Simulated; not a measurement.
Question: Ionisation ladder of bohrium, from Bh2+ to Bh15+. Each ion is in the ground configuration listed by NIST, and IE = E(next ion) - E(this ion). Calculated with a radial shooting solver on a logarithmic mesh with Libxc functionals: scalar-relativistic Kohn-Sham, SCAN, spin-polarised, spherical densities, finite nucleus; open shells are filled with parallel spins first (spin-orbit coupling, left out, can overturn this in heavy ions); meta-GGA in the generalised Kohn-Sham scheme; Fermi nuclear charge, rms radius 5.97 fm (estimated from 0.836 A^(1/3) + 0.57 fm).

species      configuration  IE, Delta-SCF (eV)  <r> HOMO (bohr)
Bh2+     [Rn] 5f14 6d4 7s1              28.290             1.96
Bh3+         [Rn] 5f14 6d4              37.860             1.89
Bh4+         [Rn] 5f14 6d3              49.457             1.81
Bh5+         [Rn] 5f14 6d2              61.635             1.74
Bh6+         [Rn] 5f14 6d1                   ?             1.68
Bh7+             [Rn] 5f14                   ?            0.816
Bh8+             [Rn] 5f13              157.38            0.801
Bh9+             [Rn] 5f12              181.19             1.22
Bh10+            [Rn] 5f11                   ?             1.20
Bh11+            [Rn] 5f10                   ?             1.17
Bh12+             [Rn] 5f9              257.09             1.15
Bh13+             [Rn] 5f8              283.70             1.13
Bh14+             [Rn] 5f7              319.08             1.11
Bh15+             [Rn] 5f6              347.32             1.09

Estimate the withheld Delta-SCF values.

Answer: Bh6+: 74.212 eV (NIST 74.9); Bh7+: 134.38 eV (NIST 134); Bh10+: 205.77 eV (NIST 198); Bh11+: 231.09 eV (NIST 228).

Cost: 15 timed runs behind this took 0.32 to 0.37 s of wall time each (median 0.34 s), on one thread (processor not recorded).
